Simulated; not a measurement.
Species: Es47+. Configuration: [Kr] 4d10 4f6. Method: non-relativistic Kohn-Sham, r2SCAN, spin-polarised, spherical densities, point nucleus; open shells are filled with parallel spins first (spin-orbit coupling, left out, can overturn this in heavy ions); meta-GGA in the generalised Kohn-Sham scheme; relativity is left out, which matters for an element this heavy; computed with a radial shooting solver on a logarithmic mesh with Libxc functionals.

Normalised radial functions P(r) = r R(r), r in bohr:

r         4d down
0.001845   0.0002
0.002097   0.0003
0.002384   0.0005
0.002709   0.0007
0.003079   0.0010
0.0035     0.0014
0.003977   0.0020
0.004521   0.0029
0.005138   0.0042
0.005839   0.0060
0.006637   0.0086
0.007543   0.0122
0.008573   0.0174
0.009744   0.0246
0.01116    0.0353
0.01269    0.0493
0.01442    0.0684
0.01639    0.0941
0.01863    0.1285
0.02117    0.1737
0.02406    0.2321
0.02735    0.3063
0.03108    0.3983
0.03533    0.5092
0.04015    0.6386
0.04563    0.7831
0.05186    0.9354
0.05895    1.0835
0.067      1.2093
0.07614    1.2896
0.08724    1.2946
0.09915    1.1950
0.1127     0.9719
0.1281     0.6170
0.1456     0.1426
0.1654    -0.4138
0.188     -0.9912
0.2137    -1.5109
0.2429    -1.8944
0.2761    -2.0806
0.3138    -2.0463
0.3566    -1.8157
0.4053    -1.4530
0.4606    -1.0429
0.5236    -0.6652
0.595     -0.3726
0.6817    -0.1717
0.7748    -0.0699
0.8806    -0.0237
1.001     -0.0065
1.138     -0.0014
1.293     -0.0002
1.469     0.0000
1.67      0.0000

4d down: eigenvalue -2786.0 eV, 1 radial node at r = 0.151 bohr, <r> = 0.301 bohr, 90 % of the charge inside 0.439 bohr.

The run behind this took 0.2 s of wall time on one thread (processor not recorded).
